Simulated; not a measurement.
PBE exchange is replaced step by step with exact exchange (0 % is PBE, 25 % PBE0; no dispersion term), basis def2-SVP. System: Sn(SH)Me3 (C3H10SSn). The state is a singlet with charge 0. Geometry: PBE-D4/def2-SVP.

Geometry of the singlet:

Cartesian coordinates in Å:
```
Sn -0.186 -0.128 0.118
S -1.747 -1.836 0.971
H -1.119 -2.852 0.313
C 1.809 -0.556 0.865
H 2.499 0.265 0.587
H 2.184 -1.504 0.433
H 1.776 -0.651 1.967
C -0.957 1.734 0.918
H -0.358 2.582 0.532
H -0.899 1.723 2.023
H -2.012 1.867 0.611
C -0.240 -0.157 -2.054
H -1.285 -0.041 -2.398
H 0.161 -1.117 -2.432
H 0.374 0.673 -2.455
```

In the def2 sets Sn takes a core potential; there is no spin–orbit coupling.

```tsv
exact exchange (%)	HOMO (eV)	LUMO (eV)	gap (eV)
0	-5.35	-0.55	4.80
15	-6.11	0.00	6.12
25	-6.62	0.37	6.99
40	-7.39	0.92	8.32
```

Task: Estimate the row for 10 %.

Result: 
| exact exchange (%) | HOMO (eV) | LUMO (eV) | gap (eV) |
| --- | --- | --- | --- |
| 10 | -5.86 | -0.18 | 5.68 |

Time and hardware: 5 timed runs behind this (inputs of 15 atoms) took 2 to 3.6 s of wall time each (median 3.2 s), on 2 threads of AMD EPYC 7R13. Among them: PBE-D4/def2-SVP single point, 2 s. The hosts were shared, so the times are rough. The program was a development build.
